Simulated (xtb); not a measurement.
xtb input (GFN2-xTB):

```bash
xtb mol.xyz --gfn 2 --sp --chrg 1 --uhf 0
```
mol.xyz:
```
5

O      0.43423239    -0.69934071    -1.18515025
S     -0.28043456     0.01828149     0.09132429
O      0.26531555    -0.57106084     1.29921777
O     -0.22585736     1.43341129    -0.18149112
H      0.69742826    -1.59658158    -0.92180003
```

End of the output:

```
         :::::::::::::::::::::::::::::::::::::::::::::::::::::
         ::                     SUMMARY                     ::
         :::::::::::::::::::::::::::::::::::::::::::::::::::::
         :: total energy             -15.364360530878 Eh    ::
         :: gradient norm              0.128881496402 Eh/a0 ::
         :: HOMO-LUMO gap              2.188685615287 eV    ::
         ::.................................................::
         :: SCC energy               -15.425474256196 Eh    ::
         :: -> isotropic ES            0.155891772016 Eh    ::
         :: -> anisotropic ES          0.016718391738 Eh    ::
         :: -> anisotropic XC          0.002480580722 Eh    ::
         :: -> dispersion             -0.002177602616 Eh    ::
         :: repulsion energy           0.061113725318 Eh    ::
         :: add. restraining           0.000000000000 Eh    ::
         :: total charge               1.000000000000 e     ::
         :::::::::::::::::::::::::::::::::::::::::::::::::::::

           -------------------------------------------------
          |                Property Printout                |
           -------------------------------------------------

    * Orbital Energies and Occupations

         #    Occupation            Energy/Eh            Energy/eV
      -------------------------------------------------------------
         1        2.0000           -1.1141199             -30.3167
         2        2.0000           -0.9876985             -26.8766
         3        2.0000           -0.9673989             -26.3243
         4        2.0000           -0.9160239             -24.9263
         5        2.0000           -0.8696600             -23.6647
         6        2.0000           -0.8397532             -22.8508
         7        2.0000           -0.8303701             -22.5955
         8        2.0000           -0.8064457             -21.9445
         9        2.0000           -0.7803491             -21.2344
        10        2.0000           -0.7633900             -20.7729
        11        2.0000           -0.7595311             -20.6679
        12        2.0000           -0.7522040             -20.4685 (HOMO)
Note: The following floating-point exceptions are signalling: IEEE_DENORMAL
normal termination of xtb
        13                         -0.6717713             -18.2798 (LUMO)
        14                         -0.3921031             -10.6697
        15                         -0.3814394             -10.3795
        16                         -0.3132615              -8.5243
        17                         -0.1777571              -4.8370
        18                         -0.1560542              -4.2464
        19                         -0.0891034              -2.4246
        20                         -0.0076910              -0.2093
        21                          0.6605473              17.9744
        22                          0.8467300              23.0407
      -------------------------------------------------------------
                  HL-Gap            0.0804327 Eh            2.1887 eV
             Fermi-level           -0.7119876 Eh          -19.3742 eV

     #   Z          covCN         q      C6AA      α(0)
     1   8 O        1.661    -0.423    21.303     6.231
     2  16 S        2.592     1.756    87.514    15.745
     3   8 O        0.860    -0.395    21.585     6.229
     4   8 O        0.860    -0.356    20.819     6.118
     5   1 H        0.820     0.419     0.450     1.053

 Mol. C6AA /au·bohr⁶  :        561.279120
 Mol. C8AA /au·bohr⁸  :      16645.987493
 Mol. α(0) /au        :         35.375080

Wiberg/Mayer (AO) data.
largest (>0.10) Wiberg bond orders for each atom

 ---------------------------------------------------------------------------
     #   Z sym  total        # sym  WBO       # sym  WBO       # sym  WBO
 ---------------------------------------------------------------------------
     1   8 O    2.205 --     2 S    1.088     5 H    0.805     3 O    0.166
                             4 O    0.145
     2  16 S    4.433 --     4 O    1.689     3 O    1.646     1 O    1.088
     3   8 O    2.066 --     2 S    1.646     4 O    0.254     1 O    0.166
     4   8 O    2.098 --     2 S    1.689     3 O    0.254     1 O    0.145
     5   1 H    0.825 --     1 O    0.805
 ---------------------------------------------------------------------------

Topologies differ in total number of bonds
Writing topology from bond orders to xtbtopo.mol

molecular dipole:
                 x           y           z       tot (Debye)
 q only:       -0.772      -1.181      -0.327
   full:       -0.989      -1.391      -0.334       4.421
molecular quadrupole (traceless):
                xx          xy          yy          xz          yz          zz
 q only:        2.383      -0.918       1.228      -1.324       3.503      -3.611
  q+dip:        3.332      -0.759       1.452      -1.202       3.827      -4.784
   full:        3.921      -0.522       1.172      -1.243       4.040      -5.093

           -------------------------------------------------
          | TOTAL ENERGY              -15.364360530878 Eh   |
          | GRADIENT NORM               0.128881496402 Eh/α |
          | HOMO-LUMO GAP               2.188685615287 eV   |
           -------------------------------------------------

------------------------------------------------------------------------
------------------------------------------------------------------------
 total:
 SCF:
```

This state (charge 1, singlet) is run at the relaxed geometry of the species with charge 0 and multiplicity 2.
